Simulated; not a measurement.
Isolated molecules relaxed with PBE0-D4/def2-TZVP; ΔE leaves out vibrations. CCSD(T)/CBS adds triple-zeta CCSD(T) − MP2 to the extrapolated MP2 energy (def2 sets, frozen cores). DFT in def2-TZVPP. B3LYP here is the variant with VWN-RPA as its local correlation; programs differ in this. Scalar relativity is left out up to krypton. One conformer a species, not always the lowest.

Consider the formal exchange of groups at the Si–O bond: `C[SiH2]OC(F)F` + `[NH2][ZnH]` → `C[SiH2][Zn][NH2]` + `OC(F)F`.

```
             level  ΔE (kJ/mol)  difference from CCSD(T)/CBS
           PBE0-D4         51.5                        -12.7
           ωB97X-V         67.7                          3.5
           ωB97M-V         68.0                          3.8
            B2PLYP         67.1                          2.9
            r2SCAN         62.6                         -1.6
              PBE0         49.1                        -15.1
             B3LYP         61.9                         -2.3
    MP2/def2-TZVPP         70.7                          6.5
   CCSD/def2-TZVPP         69.7                          5.5
CCSD(T)/def2-TZVPP         67.3                          3.1
     HF/def2-QZVPP         85.9                         21.7
    MP2/def2-QZVPP         69.5                          5.3
SCS-MP2/def2-QZVPP         73.1                          8.9
      HF/CBS(def2)         86.2                         22.0
     MP2/CBS(def2)         67.6                          3.4
    CCSD/CBS(def2)         66.6                          2.4
       CCSD(T)/CBS         64.2                            0
```

Largest T1 diagnostic among the species: 0.016.

In def2-TZVPP, CCSD(T) changes the Hartree–Fock value by −16.8 kJ/mol (the triples alone add −2.4 kJ/mol) and MP2 changes it by −13.4 kJ/mol. From PBE to PBE0 (25 % exact exchange), in def2-TZVPP and without D4, ΔE moves by +6.7 kJ/mol.

CCSD(T)/CBS has its own doubt, a few kJ/mol, so smaller differences from it don't rank the levels.

Wall times of runs on species here (5 to 12 atoms): PBE0-D4/def2-TZVPP single point (4 runs), 1.3 to 7.5 s each; B97M-V/def2-TZVPP single point (3 runs), 3.5 to 15 s each; wB97M-V/def2-TZVPP single point (4 runs), 4.3 to 22 s each; MP2/def2-QZVPP single point (2 runs), 7.5 to 32 s each; PBE0-D4/def2-TZVP vibrational analysis (3 runs), 24 s to 4.9 min each; CCSD(T)/def2-TZVPP single point (2 runs), 18 s to 7 min each. They ran on 2 to 4 threads of Arm Neoverse V1 or Intel Xeon at 2.5 GHz (where recorded). Some hosts were shared, so the times are rough. The program was a development build.
